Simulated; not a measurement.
Gas-phase electronic energies from the program, PBE0-D4/def2-TZVP geometries. CBS: MP2 limit from def2 TZ/QZ plus the TZ coupled-cluster correction, frozen cores. Functionals use def2-TZVPP. HSE06 is defined as in plane-wave codes. Each species was taken in one conformer, which may not be the lowest. Close contacts that the SMILES don't draw, and that count in the energies: O···B 1.66 Å in `BC(O)O`.

`BBC[SiH3]` + `OC(O)F` → `FBC[SiH3]` + `BC(O)O`  (formal exchange of groups at a B–B bond)

**Question.** Is it downhill or uphill in electronic energy at CCSD(T)/CBS, and by how much? (An estimate is asked.)

**Answer.** The program gave: Downhill: ΔE = -172.5 kJ/mol.

**Question.** What do these levels give: revPBE-D4, BLYP-D4, B97M-V, HSE06-D4, CAM-B3LYP-D4, ωB97X-V, BLYP, LC-ωPBE, RPA@PBE/def2-TZVPP, HF/def2-TZVPP, HF/def2-QZVPP, HF/CBS(def2)? (Estimate.)

**Answer.** The calculation gave: revPBE-D4 -170.4, BLYP-D4 -173.0, B97M-V -161.6, HSE06-D4 -165.0, CAM-B3LYP-D4 -168.2, ωB97X-V -163.3, BLYP -173.8, LC-ωPBE -169.4, RPA@PBE/def2-TZVPP -175.3, HF/def2-TZVPP -134.4, HF/def2-QZVPP -134.9, HF/CBS(def2) -134.9 kJ/mol.

Largest T1 diagnostic among the species: 0.013.

From r2SCAN to r2SCAN0 (25 % exact exchange), in def2-TZVPP and without D4, ΔE moves by +4.7 kJ/mol. In def2-TZVPP, CCSD(T) changes the Hartree–Fock value by −38.3 kJ/mol (the triples alone add −6.6 kJ/mol) and MP2 changes it by −50.4 kJ/mol.

Wall times of runs on species here (7 to 12 atoms): revPBE-D4/def2-TZVPP single point (4 runs), 1.4 to 3.3 s each; PBE0-D4/def2-TZVPP single point (4 runs), 2.1 to 4.3 s each; B97M-V/def2-TZVPP single point (4 runs), 7 to 16 s each; PBE0-D4/def2-TZVP vibrational analysis (4 runs), 60 s to 3.5 min each. They ran on 2 threads of Arm Neoverse V1. The hosts were shared with other jobs. The program was a development build.
